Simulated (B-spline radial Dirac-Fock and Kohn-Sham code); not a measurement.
## Scattering functions of Pa⁵³⁺

System: Pa⁵³⁺, [Kr] 4d2.

These are calculated numbers from a radial finite-basis atomic code; the model is Dirac-Fock densities. f₀ is the Fourier transform of the spherical electron density, S the Waller-Hartree incoherent function, and s = sin θ/λ. The electron scattering factor follows from the Mott-Bethe formula f_e = 0.023934 Å⁻¹·(Z − f₀)/s².

```tsv
s (Å⁻¹)	f₀	S	f_e (Å)
0	38.000	0.000	–
0.05	37.972	0.026	507.671
0.1	37.887	0.106	127.120
0.15	37.747	0.236	56.647
0.2	37.553	0.417	31.980
0.25	37.305	0.645	20.562
0.3	37.007	0.917	14.359
0.35	36.659	1.231	10.617
0.4	36.266	1.582	8.188
0.45	35.829	1.967	6.521
0.5	35.352	2.381	5.328
0.6	34.290	3.280	3.770
0.7	33.111	4.248	2.828
0.8	31.843	5.255	2.212
0.9	30.517	6.278	1.787
1	29.162	7.296	1.480
1.1	27.803	8.298	1.250
1.2	26.465	9.275	1.073
1.4	23.919	11.135	0.819
1.6	21.630	12.861	0.649
1.8	19.638	14.447	0.527
2	17.936	15.892	0.437
2.5	14.666	18.918	0.292
3	12.212	21.308	0.210
3.5	10.161	23.330	0.158
4	8.454	25.102	0.123
5	6.180	28.007	0.081
6	5.076	30.175	0.057
```

f₀ starts at the number of electrons, 38, and has fallen to half at s ≈ 1.87 Å⁻¹. The sum of ⟨r²⟩ over the electrons is 1.533 bohr². For an ion f_e diverges as s goes to zero, because of the net charge.
